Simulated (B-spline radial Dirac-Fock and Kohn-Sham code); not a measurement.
# Compton profile of Hs⁶⁶⁺

System: the Hs⁶⁶⁺ ion, [Kr] 4d6 (predicted ground configuration).

Input of the calculation (task.json; shells as n, l, electrons):

```json
{"items": [{
  "Z": 108,
  "q": 66,
  "cfg": [[1, 0, 2], [2, 0, 2], [2, 1, 6], [3, 0, 2], [3, 1, 6], [3, 2, 10], [4, 0, 2], [4, 1, 6], [4, 2, 6]],
  "A": 269,
  "rrms": 5.9666,
  "do": ["scatter"],
  "s": [0.0, 0.09, 0.11, 0.13, 0.16, 0.19, 0.23, 0.28, 0.34, 0.42, 0.5, 0.61, 0.74, 0.89, 1.08, 1.31, 1.58, 1.91, 2.32, 2.8, 3.39, 4.11, 4.97],
  "pz": [0, 0.1, 0.15, 0.21, 0.31, 0.44, 0.64, 0.93, 1.4, 2.0, 2.9, 4.1, 6.0, 8.7, 13.0, 18.0, 27.0, 39.0, 56.0, 82.0, 120.0],
  "hv_scatter": [1000, 2000, 5000, 8047.8, 10000, 17479.3, 20000, 500000]
}]}
```

Command: `python xray_run.py task.json out`

These are calculated numbers from a radial B-spline solver; the model is the impulse approximation on Dirac-Fock orbitals of the configuration average with a finite nucleus. pz is in atomic units of momentum; subshell profiles are per electron, for a selection of subshells; open shells are spread over both j values by their weights.

| pz | J total | J 1s1/2 | J 2s1/2 | J 2p1/2 | J 4d5/2 |
| --- | --- | --- | --- | --- | --- |
| 0 | 1.297 | 0.00560 | 0.0205 | 0.00958 | 0.0407 |
| 0.64 | 1.295 | 0.00560 | 0.0205 | 0.00958 | 0.0407 |
| 0.93 | 1.292 | 0.00560 | 0.0205 | 0.00958 | 0.0407 |
| 1.4 | 1.284 | 0.00560 | 0.0205 | 0.00958 | 0.0407 |
| 2 | 1.271 | 0.00560 | 0.0204 | 0.00958 | 0.0407 |
| 2.9 | 1.241 | 0.00559 | 0.0202 | 0.00958 | 0.0406 |
| 4.1 | 1.182 | 0.00558 | 0.0199 | 0.00958 | 0.0403 |
| 6 | 1.050 | 0.00557 | 0.0193 | 0.00957 | 0.0381 |
| 8.7 | 0.8256 | 0.00553 | 0.0179 | 0.00955 | 0.0294 |
| 13 | 0.5449 | 0.00544 | 0.0152 | 0.00944 | 0.0112 |
| 18 | 0.3675 | 0.00531 | 0.0117 | 0.00914 | 0.00312 |
| 27 | 0.1907 | 0.00497 | 0.00605 | 0.00806 | 0.00240 |
| 39 | 0.08607 | 0.00440 | 0.00198 | 0.00594 | 0.000873 |
| 56 | 0.03426 | 0.00352 | 0.000552 | 0.00325 | 0.000131 |
| 82 | 0.01241 | 0.00232 | 0.000456 | 0.00118 | 9.60e-06 |
| 120 | 0.004602 | 0.00122 | 0.000312 | 0.000313 | < 1e-6 |

J(0) = 1.297. The 4p3/2 subshell gives the largest part, 17 %.

Mean momentum ⟨p⟩ by subshell (a.u.): 1s1/2 159, 2s1/2 56.2, 2p1/2 71.7, 2p3/2 50.1, 3s1/2 27.0, 3p1/2 32.0, 3p3/2 25.7, 3d3/2 30.6, 3d5/2 29.1, 4s1/2 16.0, 4p1/2 17.9, 4p3/2 15.6, 4d3/2 17.7, 4d5/2 17.1.
